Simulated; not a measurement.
Values are calculated unless marked as measured or tabulated.
Mn V, 21 electrons, occupied as [Ar] 3d1 4d2 (not the ground configuration). Level of theory: non-relativistic Kohn-Sham, PBE, spin-polarised, spherical densities, point nucleus; open shells are filled with parallel spins first (a radial shooting solver on a logarithmic mesh with Libxc functionals).

X-ray form factor f0, the Fourier transform of the density (f0(0) = 21):

sin(theta)/lambda (1/angstrom)  f0 (electrons)
0.05                                    20.593
0.1                                     19.553
0.15                                    18.254
0.2                                     16.983
0.25                                    15.827
0.3                                     14.754
0.4                                     12.709
0.5                                     10.841
0.6                                      9.321
0.8                                      7.390
1                                        6.343
1.25                                     5.390
1.5                                      4.490
2                                        2.958

Timing: the calculation behind this took 0.12 s of wall time on one thread (processor not recorded).
